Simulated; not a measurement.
Consider the substitution at a C–C bond: `CC(C)(C)C[SiH3]` + `[CH3][Nb](=[NH])([F])[Cl]` → `CC(C)(C)[N]=[Nb]([CH3])([F])[Cl]` + `C[SiH3]`.

Gas-phase electronic energies from the program, PBE0-D4/def2-TZVP geometries. CBS: MP2 limit from def2 TZ/QZ plus the TZ coupled-cluster correction, frozen cores. This one scheme is used for every species. def2 core potentials past Kr. For Nb outer-core shells are correlated without core-valence functions, which leaves a few kJ/mol of doubt a bond. Each species was taken in one conformer, which may not be the lowest.

```tsv
species	CCSD/def2-SVP energy (Eh)
`CC(C)(C)C[SiH3]`	-487.12271
`[CH3][Nb](=[NH])([F])[Cl]`	-710.76537
`CC(C)(C)[N]=[Nb]([CH3])([F])[Cl]`	-867.43059
`C[SiH3]`	-330.47223
```

**Question.** Work out ΔE.

**Answer.** ΔE = (-867.43059) + (-330.47223) − (-487.12271) − (-710.76537) = -0.01474 Eh = -38.7 kJ/mol. CCSD(T)/CBS gives -31.5 kJ/mol.

Largest T1 diagnostic among the species: 0.020.

Leaving LDA and LC-ωPBE aside and taking each functional with its dispersion term where it has one, the values, not all of them listed here, spread over 15.7 kJ/mol, from B2PLYP to ωB97M-V. LDA lies +8.2 kJ/mol from PBE without D4. From BLYP to BHLYP (50 % exact exchange), in def2-TZVPP and without D4, ΔE moves by +5.7 kJ/mol.

Wall times of runs on species here (8 to 21 atoms): LC-wPBE/def2-TZVPP single point (3 runs), 0.75 to 4.9 s each on 2 to 6 threads, plus one NVIDIA H100 GPU for 2 of the runs; PBE0-D4/def2-TZVP vibrational analysis (2 runs), 18 s to 3.8 min each on 4 threads. They ran on AMD EPYC 7R13 or Arm Neoverse V2 (where recorded). Some hosts and some GPUs were shared, so the times are rough. The program was a development build.
